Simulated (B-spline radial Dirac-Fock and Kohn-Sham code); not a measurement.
## Form factor and incoherent scattering function of Bk⁸⁺

System: berkelium as Bk⁸⁺ in the configuration [Xe] 4f14 5d10 5f6 6s2 6p3.

The computed values come from a radial B-spline solver: Dirac-Fock orbitals of the configuration average with a finite nucleus. f₀ is the Fourier transform of the spherical electron density, S the Waller-Hartree incoherent function, and s = sin θ/λ. The electron scattering factor follows from the Mott-Bethe formula f_e = 0.023934 Å⁻¹·(Z − f₀)/s².

```csv
s (Å⁻¹),f₀,S,f_e (Å)
0,89.000,0.000,–
0.05,88.402,0.598,82.312
0.1,86.675,2.244,24.712
0.15,84.000,4.574,13.828
0.2,80.636,7.186,9.792
0.25,76.860,9.793,7.713
0.3,72.926,12.257,6.402
0.35,69.035,14.552,5.464
0.4,65.317,16.703,4.739
0.45,61.847,18.745,4.155
0.5,58.651,20.706,3.671
0.6,53.047,24.452,2.922
0.7,48.341,27.991,2.377
0.8,44.341,31.311,1.969
0.9,40.892,34.417,1.658
1,37.877,37.318,1.415
1.1,35.200,40.004,1.222
1.2,32.784,42.451,1.067
1.4,28.530,46.624,0.836
1.6,24.886,50.026,0.674
1.8,21.809,52.958,0.555
2,19.307,55.610,0.465
2.5,15.243,61.457,0.313
3,13.020,66.290,0.223
3.5,11.328,70.035,0.167
4,9.733,72.855,0.131
5,7.099,76.799,0.086
6,5.573,79.521,0.061
```

f₀ starts at the number of electrons, 89, and has fallen to half at s ≈ 0.80 Å⁻¹. The sum of ⟨r²⟩ over the electrons is 32.75 bohr². For an ion f_e diverges as s goes to zero, because of the net charge.
